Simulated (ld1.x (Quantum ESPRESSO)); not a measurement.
**Building the TM potential for gadolinium (Gd) (revPBE, scalar-relativistic).**

- Element: gadolinium
- Generator: ld1.x (Quantum ESPRESSO) 7.5
- Type: norm-conserving Troullier–Martins (Kleinman–Bylander form)
- Functional: revPBE
- Relativity: scalar-relativistic
- Frozen core: [Kr] 4d10
- Valence charge: 18
- Reference configuration: 4f6.5 5s2 5p6 5d1.5 6s2 6p0
- Partial waves: 5p (bound): rc 2.50 bohr; 5d (bound): rc 2.55 bohr; 4f (bound): rc 1.05 bohr; 5s (bound): rc 1.80 bohr
- Local potential: the s channel
- Core correction: a·sin(br)/r model core inside 0.95 bohr

Occupied shells without a wave of their own: 6s. They enter only through the test configuration that unscreens the potential, and ld1.x also counts them in the model core charge.

All-electron outer shells of the reference configuration (revPBE, scalar-relativistic, ld1.x):

| shell | level (eV) | outermost node (bohr) | outermost maximum (bohr) |
| --- | --- | --- | --- |
| 4p | -280.35 | 0.29 | 0.54 |
| 4d | -151.48 | 0.27 | 0.56 |
| 5s | -51.53 | 0.65 | 1.20 |
| 5p | -28.67 | 0.70 | 1.34 |
| 4f | -11.86 | – | 0.56 |
| 6s | -4.24 | 1.59 | 3.33 |
| 5d | -3.02 | 0.79 | 1.90 |
| 6p | -1.34 | 1.90 | 4.44 |

Question: Is a potential produced?

Answer: No. ld1.x (Quantum ESPRESSO) 7.5 stopped with "run_pseudo: Errors in PS-KS equation": the pseudo-atom solver did not find the valence states with the expected number of nodes, which is the usual sign of a ghost state. Before that it printed "Warning: n=4, l=3 expected 0 nodes, found 1".

The calculation behind this lasted 1.3 s of wall time on one thread (processor not recorded).
